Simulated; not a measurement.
Reactions of FHO3W (`[O]=[W](=[O])([OH])[F]`).

Isolated molecules relaxed with PBE0-D4/def2-TZVP; ΔE leaves out vibrations. CCSD(T)/CBS is the MP2 limit (def2-TZVPP, def2-QZVPP) plus CCSD(T) − MP2 in def2-TZVPP, frozen cores. This one scheme is used for every species. DFT in def2-TZVPP. def2 core potentials past Kr. For W outer-core shells are correlated without core-valence functions, which leaves a few kJ/mol of doubt a bond. One conformer a species, not always the lowest.

```
                                                                              reaction  ωB97M-V (kJ/mol)  MP2/CBS(def2) (kJ/mol)  ωB97X-V (kJ/mol)  CCSD(T)/CBS(def2) (kJ/mol)
                  `[O]=[W](=[O])([OH])[F]` + `CNC` → `C[N](C)[W](=[O])(=[O])[F]` + H₂O                 6                     -16                 9                          -9
                     `[O]=[W](=[O])([OH])[F]` + CH₃OH → `C[O][W](=[O])(=[O])[F]` + H₂O               -11                     -20               -12                         -17
`[O]=[W](=[O])([OH])[F]` + `COB([SiH3])Cl` → `C[O][W](=[O])(=[O])[F]` + `OB([SiH3])Cl`                -7                      -8                -8                          -7
                      `[O]=[W](=[O])([OH])[F]` + NH₃ → `[NH2][W](=[O])(=[O])[F]` + H₂O                22                      16                24                          16
```

Largest T1 diagnostic: 0.023, for `[O]=[W](=[O])([OH])[F]`.

Wall-clock times of runs on species here: PBE0-D4/def2-TZVP vibrational analysis (9 runs), 0.8 s to 2.3 min each. They ran on 2 to 4 threads of various AMD EPYC, Arm Neoverse and Intel Xeon processors (where recorded), plus one NVIDIA H100 GPU for one of the runs. Some shared hosts and GPUs; development build.
